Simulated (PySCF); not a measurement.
Method: PBE-D3(BJ)/def2-TZVP // PBE0-D3(BJ)/def2-SVP (PySCF 2.14.0). Gas-phase values, no solvent. One relaxed conformer stands for a flexible species; it need not be the lowest. Excitations are Tamm–Dancoff values on a coarser integration grid. The basis has no diffuse functions, so Rydberg states are missing or too high.

Reference species (SMILES): `[GeH2]([GeH2][NH2])[GeH2][C]#N` (neutral, multiplicity 1).

- T1 excitation (TDA): 4.48 eV

Changed species: `N#[C][GeH2][GeH2][GeH2][GeH2][NH2]` (n = 4; the reference has n = 3).

### Question
Give the shifts of the T1 excitation (TDA).

### Answer
the T1 excitation (TDA) falls by 0.22 eV, to 4.26 eV.
